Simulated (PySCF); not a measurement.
Be(SiH3)2 (BeH₆Si₂), SMILES [SiH3][Be][SiH3]. Heavy atoms are numbered as in [Be:1]([SiH3:2])[SiH3:6]. Hydrogens are named by the atom that carries them.

Geometry: PBE0-D3(BJ)/def2-TZVP.

Calculation: ωB97X/def2-TZVPD run with PySCF.

Mulliken values depend strongly on the basis, most of all with diffuse functions as here. ESP charges are fitted to the potential on shells at 1.4 to 2.0 van der Waals radii. Atomic charges (e), one atom of each kind:

```json
[
 {"atom": "Be1", "meta-Löwdin": "0.97", "ESP fit": "0.39", "Mulliken": "-0.03", "IAO": "1.14"},
 {"atom": "Si2 (SiH3)", "meta-Löwdin": "-0.24", "ESP fit": "-0.10", "Mulliken": "0.37", "IAO": "-0.24"},
 {"atom": "H on Si2", "meta-Löwdin": "-0.08", "ESP fit": "-0.03", "Mulliken": "-0.12", "IAO": "-0.11"}
]
```
